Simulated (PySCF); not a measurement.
The PySCF input:
```python
from pyscf import gto, scf

mol = gto.M(
    atom='''
F    -0.88748391    1.44310378    0.28411590
S     0.00000000   -0.00000000   -0.00000000
F    -1.00741767   -0.35465509   -1.34544694
F     1.00741767    0.35465509    1.34544694
F     0.88748391   -1.44310378   -0.28411590
''',
    basis='6-31g',
    spin=2,
    verbose=4,
)

mf = scf.UHF(mol)
mf.kernel()
```

What does this run give for the total energy, <S^2>, HOMO energy, dipole moment?


| Quantity | Result |
|---|---|
| total energy | -794.8417 Eh |
| <S^2> | 2.057 |
| HOMO energy | -14.46 eV |
| dipole moment | 0.00 D |

These values belong to triplet SF4 at a fixed square-planar geometry, whose inversion symmetry makes the dipole vanish. The ground state of SF4 is a see-saw-shaped singlet, which is polar. The triplet solution found here isn't shown to be the lowest one either.
